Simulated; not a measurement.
The numbers below are computed, except where a source is named.
All-electron atom: Au+ in [Xe] 4f14 5d10. Level of theory: Dirac Kohn-Sham, LDA (Slater exchange, VWN5 correlation), spin-unpolarised, spherical densities, point nucleus (a radial shooting solver on a logarithmic mesh with Libxc functionals).

Radial electron density D(r) = 4 pi r^2 rho(r):

| r (bohr) | D(r) (e/bohr) |
|---|---|
| 0.0006333 | 5.368 |
| 0.0008652 | 8.615 |
| 0.001173 | 13.48 |
| 0.001602 | 20.97 |
| 0.002188 | 31.80 |
| 0.002966 | 46.20 |
| 0.004052 | 64.77 |
| 0.005535 | 85.39 |
| 0.007562 | 103.8 |
| 0.01025 | 113.7 |
| 0.014 | 112.0 |
| 0.01913 | 103.2 |
| 0.02592 | 103.6 |
| 0.03542 | 124.1 |
| 0.04838 | 145.9 |
| 0.06557 | 136.5 |
| 0.08958 | 115.7 |
| 0.1224 | 129.9 |
| 0.1672 | 129.1 |
| 0.2266 | 84.60 |
| 0.3096 | 81.08 |
| 0.4229 | 84.57 |
| 0.5732 | 47.75 |
| 0.783 | 25.16 |
| 1.07 | 18.58 |
| 1.45 | 10.57 |
| 1.981 | 4.202 |
| 2.706 | 1.206 |
| 3.697 | 0.2099 |
| 5.01 | 0.01844 |
| 6.844 | 0.0005411 |

D(r) has 4 maxima, at r = 0.0114, 0.0520, 0.144, 0.375 bohr, and minima at 0.0224, 0.0932, 0.266 bohr, inside which lie 2.04, 11.11, 30.03 electrons.

Timing: the run behind this took 0.27 s of wall time on one thread (processor not recorded).
